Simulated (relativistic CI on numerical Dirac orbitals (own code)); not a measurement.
Calculated levels, Sg18+

These numbers are calculated, not measured: Dirac-Coulomb-Breit CI, separate exchange-only KLI orbitals for each configuration, a model potential for QED, unscaled Slater integrals (own radial code, finite nucleus).

Configurations in the expansion (outside the closed core [Kr] 4d10 4f14 5p6 5d10): 5s2 5f8 6s2, 5s2 5f10, 5s2 5f9 6s, 5s2 5f7 6s2 7s, 5s2 5f9 7s, 5s2 5f6 6s2 7s2, 5s2 5f8 7s2, 5s 5f10 6s. The list is cut by size and lacks configurations that can hold low levels.

The lowest level is 5s2 5f8 6s2 7F_6, with 50 % of that term; Hund's rules for 5s2 5f8 6s2 give 7F with J = 6, in agreement.

| No. | Configuration | Term | J | E (cm⁻¹) | % | Lifetime (s) | jj configuration (%) |
| --- | --- | --- | --- | --- | --- | --- | --- |
| 1 | 5s2 5f8 6s2 | 7F | 6 | 0.0 | 50 |  | 5f7/2^2 (56) |
| 2 | 5s2 5f8 6s2 | 5D | 4 | 7732.2 | 32 | 1.87e+04 | 5f7/2^2 (68) |
| 3 | 5s2 5f8 6s2 | 7F | 5 | 18907.1 | 66 | 3.58e-03 | 5f5/2^5 5f7/2^3 (65) |
| 4 | 5s2 5f8 6s2 | 7F | 2 | 20012.8 | 28 | 6.61e+02 | 5f7/2^2 (55) |
| 5 | 5s2 5f8 6s2 | 7F | 3 | 24717.6 | 51 | 3.59e-03 | 5f5/2^5 5f7/2^3 (70) |
| 6 | 5s2 5f8 6s2 | 7F | 0 | 29478.8 | 44 |  | 5f5/2^5 5f7/2^3 (33) |
| 7 | 5s2 5f8 6s2 | 7F | 1 | 31113.2 | 54 | 7.60e-03 | 5f5/2^5 5f7/2^3 (61) |
| 8 | 5s2 5f8 6s2 | 7F | 6 | 31503.5 | 24 | 1.35e-03 | 5f5/2^5 5f7/2^3 (45) |
| 9 | 5s2 5f8 6s2 | 7F | 4 | 40605.7 | 28 | 1.40e-03 | 5f5/2^5 5f7/2^3 (47) |
| 10 | 5s2 5f8 6s2 | 5L | 10 | 44919.0 | 49 |  | 5f5/2^5 5f7/2^3 (86) |
| 11 | 5s2 5f8 6s2 | 5H | 7 | 46005.4 | 23 | 4.09e-03 | 5f5/2^5 5f7/2^3 (93) |
| 12 | 5s2 5f8 6s2 | 5D | 4 | 49147.6 | 37 | 7.19e-04 | 5f5/2^4 5f7/2^4 (64) |
| 13 | 5s2 5f8 6s2 | 5H | 5 | 49942.8 | 26 | 1.44e-03 | 5f5/2^5 5f7/2^3 (78) |
| 14 | 5s2 5f8 6s2 | 3K | 8 | 51394.1 | 27 | 3.50e-01 | 5f5/2^5 5f7/2^3 (84) |
| 15 | 5s2 5f8 6s2 | 5G | 3 | 53089.1 | 29 | 1.85e-03 | 5f5/2^5 5f7/2^3 (76) |
| 16 | 5s2 5f8 6s2 | 5L | 9 | 53712.5 | 39 | 7.90e-02 | 5f5/2^5 5f7/2^3 (74) |
| 17 | 5s2 5f8 6s2 | 7F | 2 | 53944.1 | 47 | 7.28e-04 | 5f5/2^4 5f7/2^4 (50) |
| 18 | 5s2 5f8 6s2 | 5H | 6 | 56155.5 | 18 | 3.37e-03 | 5f5/2^5 5f7/2^3 (70) |
| 19 | 5s2 5f8 6s2 | 5G | 5 | 57452.2 | 25 | 1.10e-03 | 5f5/2^5 5f7/2^3 (90) |
| 20 | 5s2 5f8 6s2 | 5G | 2 | 58147.9 | 49 | 1.99e-03 | 5f5/2^5 5f7/2^3 (65) |
| 21 | 5s2 5f8 6s2 | 5I | 7 | 62293.0 | 24 | 1.71e-02 | 5f5/2^5 5f7/2^3 (80) |
| 22 | 5s2 5f8 6s2 | 3H | 6 | 62808.1 | 24 | 7.98e-04 | 5f5/2^4 5f7/2^4 (53) |
| 23 | 5s2 5f8 6s2 | 7F | 0 | 64991.1 | 34 | 5.44e-04 | 5f5/2^4 5f7/2^4 (46) |
| 24 | 5s2 5f8 6s2 | 5F | 4 | 65378.0 | 29 | 6.38e-03 | 5f5/2^5 5f7/2^3 (52) |
| 25 | 5s2 5f8 6s2 | 5D | 3 | 66031.3 | 32 | 2.94e-03 | 5f5/2^5 5f7/2^3 (69) |
| 26 | 5s2 5f8 6s2 | 3H | 5 | 66449.5 | 24 | 8.95e-04 | 5f5/2^5 5f7/2^3 (50) |
| 27 | 5s2 5f8 6s2 | 5P | 2 | 68186.4 | 28 | 4.37e-03 | 5f5/2^5 5f7/2^3 (73) |
| 28 | 5s2 5f8 6s2 | 5H | 7 | 70497.6 | 41 | 1.82e-03 | 5f5/2^4 5f7/2^4 (90) |
| 29 | 5s2 5f8 6s2 | 3H | 4 | 70685.0 | 33 | 5.65e-03 | 5f5/2^5 5f7/2^3 (67) |
| 30 | 5s2 5f8 6s2 | 5G | 6 | 71602.7 | 34 | 6.69e-03 | 5f5/2^5 5f7/2^3 (61) |
| 31 | 5s2 5f8 6s2 | 3K | 8 | 72669.5 | 29 | 1.69e-02 | 5f5/2^5 5f7/2^3 (59) |
| 32 | 5s2 5f8 6s2 | 3P | 2 | 73760.5 | 30 | 1.50e-03 | 5f5/2^4 5f7/2^4 (44) |
| 33 | 5s2 5f8 6s2 | 5F | 1 | 74091.4 | 44 | 8.44e-04 | 5f5/2^5 5f7/2^3 (55) |
| 34 | 5s2 5f8 6s2 | 5L | 8 | 74990.5 | 34 | 2.56e-03 | 5f5/2^4 5f7/2^4 (75) |
| 35 | 5s2 5f8 6s2 | 5L | 10 | 76599.2 | 32 | 1.60e-03 | 5f5/2^4 5f7/2^4 (85) |
| 36 | 5s2 5f8 6s2 | 3G | 5 | 76692.2 | 19 | 2.94e-03 | 5f5/2^5 5f7/2^3 (56) |
| 37 | 5s2 5f8 6s2 | 5L | 9 | 76782.0 | 40 | 1.98e-03 | 5f5/2^4 5f7/2^4 (72) |
| 38 | 5s2 5f8 6s2 | 5G | 4 | 77524.9 | 30 | 8.17e-04 | 5f5/2^4 5f7/2^4 (77) |
| 39 | 5s2 5f8 6s2 | 3D | 3 | 78836.0 | 25 | 6.53e-04 | 5f5/2^4 5f7/2^4 (42) |
| 40 | 5s2 5f8 6s2 | 5H | 6 | 79060.6 | 45 | 1.25e-03 | 5f5/2^4 5f7/2^4 (76) |
| 41 | 5s2 5f8 6s2 | 5I | 5 | 80817.6 | 26 | 8.20e-04 | 5f5/2^4 5f7/2^4 (84) |
| 42 | 5s2 5f8 6s2 | 5H | 3 | 83055.7 | 48 | 1.15e-03 | 5f5/2^4 5f7/2^4 (75) |
| 43 | 5s2 5f8 6s2 | 5D | 4 | 83497.3 | 22 | 7.43e-04 | 5f5/2^4 5f7/2^4 (67) |
| 44 | 5s2 5f8 6s2 | 5I | 7 | 84379.4 | 33 | 5.62e-03 | 5f5/2^5 5f7/2^3 (54) |
| 45 | 5s2 5f8 6s2 | 5D | 3 | 85175.7 | 46 | 4.03e-04 | 5f5/2^3 5f7/2^5 (63) |
| 46 | 5s2 5f8 6s2 | 5K | 6 | 85653.0 | 24 | 1.61e-03 | 5f5/2^4 5f7/2^4 (60) |
| 47 | 5s2 5f8 6s2 | 3O | 11 | 86439.8 | 51 | 6.49e-03 | 5f5/2^4 5f7/2^4 (99) |
| 48 | 5s2 5f8 6s2 | 5D | 0 | 86663.0 | 46 | 1.41e-02 | 5f5/2^4 5f7/2^4 (41) |
| 49 | 5s2 5f8 6s2 | 3O | 12 | 86683.4 | 72 | 2.49e+02 | 5f5/2^4 5f7/2^4 (98) |
| 50 | 5s2 5f8 6s2 | 5D | 1 | 87433.6 | 36 | 6.27e-04 | 5f5/2^4 5f7/2^4 (50) |
| 51 | 5s2 5f8 6s2 | 3M | 8 | 87715.8 | 30 | 1.28e-03 | 5f5/2^4 5f7/2^4 (87) |
| 52 | 5s2 5f8 6s2 | 5I | 6 | 87819.6 | 31 | 1.44e-03 | 5f5/2^4 5f7/2^4 (74) |
| 53 | 5s2 5f8 6s2 | 5K | 9 | 88140.2 | 31 | 1.28e-03 | 5f5/2^4 5f7/2^4 (91) |
| 54 | 5s2 5f8 6s2 | 3F | 3 | 89197.3 | 35 | 2.04e-03 | 5f5/2^5 5f7/2^3 (67) |
| 55 | 5s2 5f8 6s2 | 5I | 5 | 89736.4 | 31 | 1.38e-03 | 5f5/2^4 5f7/2^4 (80) |
| 56 | 5s2 5f8 6s2 | 5G | 2 | 89912.7 | 19 | 7.00e-04 | 5f5/2^4 5f7/2^4 (71) |
| 57 | 5s2 5f8 6s2 | 3K | 7 | 90842.5 | 24 | 2.14e-03 | 5f5/2^4 5f7/2^4 (69) |
| 58 | 5s2 5f8 6s2 | 5D | 3 | 91087.7 | 16 | 1.17e-03 | 5f5/2^4 5f7/2^4 (59) |
| 59 | 5s2 5f8 6s2 | 5G | 4 | 92610.0 | 31 | 9.22e-04 | 5f5/2^4 5f7/2^4 (84) |
| 60 | 5s2 5f8 6s2 | 3D | 1 | 93839.3 | 33 | 9.81e-04 | 5f5/2^5 5f7/2^3 (40) |
| 61 | 5s2 5f8 6s2 | 5D | 1 | 94355.0 | 33 | 6.95e-04 | 5f5/2^3 5f7/2^5 (45) |
| 62 | 5s2 5f8 6s2 | 3M | 10 | 94607.6 | 68 | 7.93e-03 | 5f5/2^4 5f7/2^4 (97) |
| 63 | 5s2 5f8 6s2 | 5F | 2 | 94852.4 | 19 | 1.21e-03 | 5f5/2^4 5f7/2^4 (60) |
| 64 | 5s2 5f8 6s2 | 5H | 4 | 95404.1 | 23 | 9.43e-04 | 5f5/2^4 5f7/2^4 (72) |
| 65 | 5s2 5f8 6s2 | 5K | 7 | 95640.0 | 32 | 1.56e-03 | 5f5/2^4 5f7/2^4 (76) |
| 66 | 5s2 5f8 6s2 | 5K | 6 | 96476.9 | 18 | 7.15e-04 | 5f5/2^4 5f7/2^4 (56) |
| 67 | 5s2 5f8 6s2 | 3H | 5 | 98190.6 | 25 | 1.52e-03 | 5f5/2^4 5f7/2^4 (67) |
| 68 | 5s2 5f8 6s2 | 3F | 2 | 98467.7 | 37 | 6.03e-03 | 5f5/2^5 5f7/2^3 (47) |
| 69 | 5s2 5f8 6s2 | 3H | 4 | 98666.7 | 26 | 2.39e-03 | 5f5/2^5 5f7/2^3 (46) |
| 70 | 5s2 5f8 6s2 | 3K | 8 | 99055.3 | 47 | 3.42e-03 | 5f5/2^4 5f7/2^4 (96) |

Energies count from the lowest computed level; lifetimes are radiative, by E1, M1, E2, M2, E3 decay to levels of this space only; some are left blank where a channel outside the calculation adds to the decay or the decay crosses a small, uncertain gap. Filled j subshells are mostly left out of the jj labels.

The mean weight of the leading LS term, summed over parents, in these 70 levels is 34 %, and that of the leading jj configuration (from the same eigenvectors) 67 %, so jj coupling describes them better and the LS labels are nominal.

At this charge energies of transitions that change n are usually good to better than 1 %, and those within a shell (Δn = 0) to a few per cent. Terms inside the open d or f shell come out 10 to 20 % too wide with unscaled integrals.

LS names give the leading component of a level, which can be under half, so a name can repeat, a term be missing and a line seem to break the LS rules.

The calculation behind this needed 2.4 s of wall time on one thread (processor not recorded).
